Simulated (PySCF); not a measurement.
**A ladder of Hamiltonians for Cm⁹⁴⁺ (curium, charge +94)**

Occupied: 1s1/2. Hartree-Fock calculated with PySCF 2.14 in an even-tempered Gaussian basis (15 s from 33 bohr⁻², ratio 2.7; 13 p from 40 bohr⁻², ratio 2.7), Gaussian nucleus throughout. NR is non-relativistic, sf-X2C the spin-free one-electron X2C Hamiltonian, X2C adds the bare one-electron spin-orbit term, X2C-SNSO screens it by Boettger's factors, DC is four-component Dirac-Coulomb, and the Gaunt and Breit terms are added at first order (total energies over the DC spinors, levels after relaxing the spinors in that mean field). QED terms are absent. Levels marked empty are virtual spinors of this ion.

| Hamiltonian | E (hartree) |
| --- | --- |
| NR | -9154.7190 |
| sf-X2C | -10651.0561 |
| X2C | -10651.0561 |
| X2C-SNSO | -10651.0561 |
| DC | -10658.9406 |
| DC+Gaunt | -10644.9144 |
| DC+Breit | -10644.9144 |

```csv
level (eV),NR,sf-X2C,X2C,X2C-SNSO,DC,DC+Gaunt,DC+Breit
1s1/2,-123743.1,-143780.4,-143780.4,-143780.4,-143993.5,-143614.1,-143614.1
2s1/2 (empty),-30310.4,-36558.9,-36558.9,-36558.9,-36587.9,-36542.0,-36547.8
2p1/2 (empty),-30131.6,-32360.2,-36339.7,-36282.9,-36279.7,-36185.0,-36196.5
2p3/2 (empty),-30131.6,-32360.2,-31034.7,-31047.1,-31061.0,-31021.2,-31032.8
3s1/2 (empty),-13388.3,-15556.7,-15556.7,-15556.7,-15565.0,-15552.4,-15554.1
```

Question: How large are the two-electron picture-change error of X2C and the Breit correction in the total energy?

Answer: X2C-1e lies 7.8844 hartree above Dirac-Coulomb; Gaunt adds 14.0262 and the full Breit term 14.0262 hartree.

```csv
interval (eV),X2C,X2C-SNSO,DC,DC+Gaunt,DC+Breit
2p3/2 − 2p1/2,5305,5236,5219,5164,5164
```

Weight of the small component: 1s1/2 0.142, 2s1/2 0.0358, 2p1/2 0.0358, 2p3/2 0.0305, 3s1/2 0.0154.

Koopmans' value for the highest occupied level at DC+Breit: 143614.1 eV, against an ionisation energy of 143311 ± 4 eV (theoretical estimate listed by NIST; NIST Atomic Spectra Database, ionization energies); the former lacks relaxation, correlation, QED and recoil.

The whole ladder took 34 s of wall time on 1 thread of AMD EPYC 9R45 96-Core Processor (shared host), launched as `OMP_NUM_THREADS=1 python relrun2.py TASK.json OUT` (a driver that calls PySCF for each Hamiltonian).
